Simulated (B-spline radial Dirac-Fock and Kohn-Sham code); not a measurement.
## Ionisation of each subshell: No⁶²⁺

System: No⁶²⁺ in the configuration [Kr] 4d4; nuclear rms radius 5.8989 fm (A = 259).

Input of the calculation (task.json; shells as n, l, electrons):

```json
{"items": [{
  "Z": 102,
  "q": 62,
  "cfg": [[1, 0, 2], [2, 0, 2], [2, 1, 6], [3, 0, 2], [3, 1, 6], [3, 2, 10], [4, 0, 2], [4, 1, 6], [4, 2, 4]],
  "A": 259,
  "rrms": 5.8989,
  "do": ["binding"]
}]}
```

Command: `python xray_run.py task.json out`

Method: Dirac-Fock (average of configuration) total-energy differences with a finite nucleus, the Breit interaction including its frequency dependence, and self-energy and vacuum-polarisation corrections. Computed with an atomic code on a B-spline grid. Correlation and solid-state effects are left out. Energies are counted from the vacuum level.

All terms are in eV, carry their sign (relaxation lowers the binding energy) and add up to the binding energy; ⟨r⟩ is the mean radius of the orbital in the initial state.

```
  subshell  −ε (Koopmans)  relaxation    Breit  self-energy  vacuum polarisation  binding energy  ⟨r⟩ (bohr)
    K (1s)       154058.1      -75.20  -696.80      -527.48               155.27        152913.9       0.012
   L1 (2s)        33119.3      -30.23   -93.62       -93.30                27.04         32929.2       0.048
L2 (2p1/2)        32159.2      -36.58  -153.29       -13.76                 4.70         31960.3       0.038
L3 (2p3/2)        25659.7      -28.57   -75.17        -8.77                -0.73         25546.4       0.050
   M1 (3s)        11298.3       -7.96   -21.10       -22.48                 6.61         11253.3       0.124
M2 (3p1/2)        10867.9       -9.21   -33.99        -3.99                 1.29         10822.0       0.116
M3 (3p3/2)         9273.0       -6.88   -16.23        -2.60                -0.23          9247.1       0.135
M4 (3d3/2)         8627.2       -9.24   -14.77         1.19                -0.26          8604.1       0.116
M5 (3d5/2)         8325.5       -8.37   -10.13         0.47                -0.24          8307.2       0.121
   N1 (4s)         5259.7       -1.25    -6.97        -7.37                 2.18          5246.3       0.251
N2 (4p1/2)         5054.4       -1.44   -10.89        -1.29                 0.44          5041.2       0.246
N3 (4p3/2)         4523.8       -1.06    -5.11        -0.88                -0.08          4516.7       0.275
 N4,5 (4d)         4179.0       -1.17    -3.53         0.21                -0.08          4174.4       0.269
```

For the deepest level, K (1s), the Breit terms make up -0.456 % of the binding energy, QED -0.243 % and orbital relaxation -0.049 %.

Going to the tabulated ground configuration of the next ion removes an electron from N4,5 (4d), computed at 4174.4 eV. NIST lists 4234 ± 15 eV as the ionisation energy of this species (theoretical), +59.61 eV from the computed value. Where a p, d or f shell is open in either ion the computed value averages over both j values and all terms, while the table refers to the lowest levels; that difference holds spin-orbit splitting (largest in heavy or highly charged ions), term energies where several electrons share open shells, and correlation, and it can reach 10 % or more.
